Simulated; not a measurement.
Saddle point of CH₉ClSi₂, closed shell (CH₆Si ([CH3][SiH3]) + SiH₃Cl ([SiH3][Cl]) → CH₆Si ([CH3][SiH3]) + SiH₃Cl ([SiH3][Cl]); bonds formed: Si1–C7, Cl2–Si6; bonds broken: Si1–Cl2, Si6–C7), PBE0-D4/def2-TZVP structure:

```
13
angstrom
Si -0.9498 -0.5430 -1.0196
Cl 0.9917 -1.9081 -0.2158
H -0.6068 -1.0907 -2.3478
H -1.8840 0.5859 -1.3452
H -1.7319 -1.3794 -0.0911
Si 0.4748 -0.0781 1.4159
C 0.3757 0.9063 -0.3928
H 1.8633 -0.2845 1.8753
H -0.5715 -1.0008 1.8927
H 0.0977 1.2326 2.0429
H 0.6222 0.7131 -1.4552
H 1.4328 0.9776 -0.0695
H -0.1144 1.8691 -0.2899
```

Energies are electronic, without zero-point energy. Barriers and step energies count from the start structure reached by relaxing down the imaginary mode; all methods use the PBE0-D4 structures, on which another method's saddle can fall below an end. Program: an electronic-structure code. Basis: def2-TZVPP, with def2-QZVPP for the basis limit. Cores are frozen in the correlated methods. B3LYP uses VWN-RPA correlation. Extrapolation: Hartree–Fock as exp(−7.88 √X), correlation as X^−2.97.

| method | barrier (eV) | step energy (eV) |
| --- | --- | --- |
| SPW92 | ? | 0.000 |
| PBE-D4 | ? | 0.000 |
| BLYP-D4 | 2.720 | 0.000 |
| r2SCAN-D4 | 2.592 | 0.000 |
| B97M-V | ? | 0.000 |
| PBE0-D4 | 2.542 | 0.000 |
| B3LYP-D4 | 2.820 | 0.000 |
| r2SCAN0-D4 | 2.660 | 0.000 |
| BHLYP-D4 | 2.979 | 0.000 |
| CAM-B3LYP-D4 | 2.897 | 0.000 |
| wB97X-V | 2.771 | 0.000 |
| wB97M-V | 2.637 | 0.000 |
| B2PLYP | 2.903 | 0.000 |
| PBE-QIDH | 2.663 | 0.000 |
| RPA on PBE | 2.828 | 0.000 |
| HF | 3.625 | 0.000 |
| MP2 | 2.721 | 0.000 |
| CCSD | 2.943 | 0.000 |
| CCSD(T) | 2.811 | 0.000 |

(1) Fill in the withheld barriers. (Judge from chemistry; the value comes from the calculation.)

No T1 diagnostic of these runs exceeds 0.011.

## Answers

(1) The calculation gives: B97M-V 2.767; SPW92 2.061; PBE-D4 2.406 eV. Each is the energy of the saddle less that of the start structure, by the same method.

For comparison, the barrier by CCSD(T) at an estimated basis limit (MP2 extrapolated from triple and quadruple zeta, plus CCSD(T) − MP2 in triple zeta) is 2.739 eV.

Ligand swaps between two centres remove the fluorinated layer in thermal atomic layer etching, and scramble precursors in the gas phase.

Labels in which every atom is bracketed show which atoms are joined, not bond orders.

For scale, one of the runs: CCSD(T)/def2-TZVPP, 283 basis functions, launched by `dft run in.yaml --threads 8 --pin off --events-out ev --progress --plain --max-ram 19148MiB`. Hardware: 8 CPU threads of an Arm Neoverse V1, shared host. Wall time 110 s; peak host memory 7.5 GiB.
